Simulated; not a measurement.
A nudged elastic band was laid between two geometries of AlClH4OS (8 atoms, charge 0, multiplicity 1).

The calculation used RKS B3LYP-D4/6-31G*.

```yaml
movable_images: 9
climbing_image: yes
spring: 5.0 eV/Å²
optimiser: quadratic models (default)
start_path: through a guess of the saddle point
force_threshold: 0.05 eV/Å
iteration_limit: 60
end_points: relaxed
```

First end point:

```xyz
8
Properties=species:S:1:pos:R:3
Al 0.019 0.040 0.241
O 0.032 -0.735 1.778
H -0.793 -1.070 2.151
H 1.308 -0.049 -0.659
Cl -1.905 0.306 -0.677
S 0.293 2.505 0.963
H 1.170 2.306 1.970
H -0.772 2.569 1.788
```

Last end point:

```xyz
8
Properties=species:S:1:pos:R:3
Al 0.105 0.620 0.191
O -0.395 -0.180 1.968
H -1.255 -0.636 1.913
H 1.425 -0.109 -0.259
Cl -1.748 0.105 -0.774
S 0.189 2.740 0.898
H 1.533 2.757 1.039
H -0.502 0.576 2.579
```

Question: Which bonds break or form, and what moves?

Answer: Bonds broken: S6–H8. Bonds formed: O2–H8.

Question: What energy profile does the band end with?

Answer: The forces met the threshold. The highest image is number 6 of 0 to 10, 34.0 kJ/mol above the first end and 61.8 kJ/mol above the last; the last end lies 27.8 kJ/mol below the first. A vibrational analysis at the climbing image gives one clearly imaginary mode, 976i cm⁻¹: a first-order saddle point. The orbitals stay closed-shell, which can raise the energy where a bond breaks towards radicals; this wasn't checked here.

| image | path coordinate (Å) | energy (kJ/mol) | S6–H8 (Å) | O2–H8 (Å) |
| --- | --- | --- | --- | --- |
| 0 | 0.00 | 0.0 | 1.35 | 3.40 |
| 1 | 0.40 | 0.6 | 1.35 | 3.28 |
| 2 | 0.80 | 1.6 | 1.35 | 3.05 |
| 3 | 1.20 | 3.1 | 1.35 | 2.74 |
| 4 | 1.60 | 7.2 | 1.35 | 2.27 |
| 5 | 2.00 | 17.1 | 1.39 | 1.84 |
| 6 | 2.40 | 34.0 | 1.57 | 1.37 |
| 7 | 2.75 | 0.6 | 1.95 | 1.06 |
| 8 | 3.10 | -20.4 | 2.34 | 0.99 |
| 9 | 3.45 | -26.3 | 2.63 | 0.98 |
| 10 | 3.80 | -27.8 | 2.83 | 0.98 |

Question: What is the geometry of the highest image?

Answer: 
```xyz
8
Properties=species:S:1:pos:R:3
Al -0.009 0.346 0.136
O -0.191 -0.179 1.882
H -0.982 -0.664 2.165
H 1.365 0.036 -0.557
Cl -1.855 0.107 -0.900
S -0.030 2.506 1.256
H 1.299 2.541 1.504
H -0.246 1.180 2.070
```

Question: What are the harmonic wavenumbers there?

Answer: 976i, 109, 172, 304, 329, 437, 484, 545, 556, 606, 634, 722, 782, 1258, 1437, 2003, 2678, 3774 cm⁻¹.

The run took 5.4 min on 1 thread of Intel(R) Xeon(R) 6975P-C (Granite Rapids), with other jobs on the host, peak memory 0.18 GiB.
